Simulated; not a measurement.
Coupled-cluster diagnostics for trans-Ru(SiCl3)2(CO)4 (Si2RuC4Cl6O4).

Geometry of the singlet (r2SCAN-D4/def2-SVP):

```
atom    x (Å)    y (Å)    z (Å)
 Ru1  -0.0006   0.0007  -0.0009
 Si2  -0.3695   1.7492   1.6839
 Cl3  -2.3678   2.0448   2.1824
 Cl4   0.6173   1.3917   3.4812
 Cl5   0.3256   3.5998   1.0243
 Si6   0.3700  -1.7501  -1.6830
 Cl7  -0.6001  -1.3908  -3.4889
 Cl8   2.3710  -2.0551  -2.1642
 Cl9  -0.3383  -3.5971  -1.0266
 C10  -0.5695   1.2553  -1.3769
 O11  -0.9023   1.9899  -2.1829
 C12   0.5677  -1.2547   1.3749
 O13   0.9005  -1.9899   2.1803
 C14  -1.8324  -0.6331   0.1817
 O15  -2.9051  -1.0046   0.2888
 C16   1.8307   0.6356  -0.1834
 O17   2.9029   1.0085  -0.2908
```

In the def2 sets Ru takes a core potential; there is no spin–orbit coupling. Correlated methods freeze 48 core orbitals; core or outer-core shells of Ru are correlated, in sets that lack core-valence functions.

Task: Estimate the CCSD(T) correlation energy, the shares of MP2 and (T), T1 and the reference's ⟨S²⟩ for: charge 0, singlet, own geometry in def2-SVP; and the rough time on 2 threads of AMD EPYC 7R13 on a shared host and a share (18 GiB) of an NVIDIA H100 80GB HBM3.

Result: 
| state | basis | correlation (eV) | MP2 share (%) | (T) share (%) | T1 | ⟨S²⟩ (pure) | wall time |
| --- | --- | --- | --- | --- | --- | --- | --- |
| charge 0, singlet, own geometry | def2-SVP | -76.458 | 96.5 | 3.9 | 0.020 | 0.00 (0.00) | 25 s |
Customary marks for T1 are 0.02 (closed shells), 0.045 (open shells) and about 0.05 (3d metals). T1 stays under 0.02 throughout.
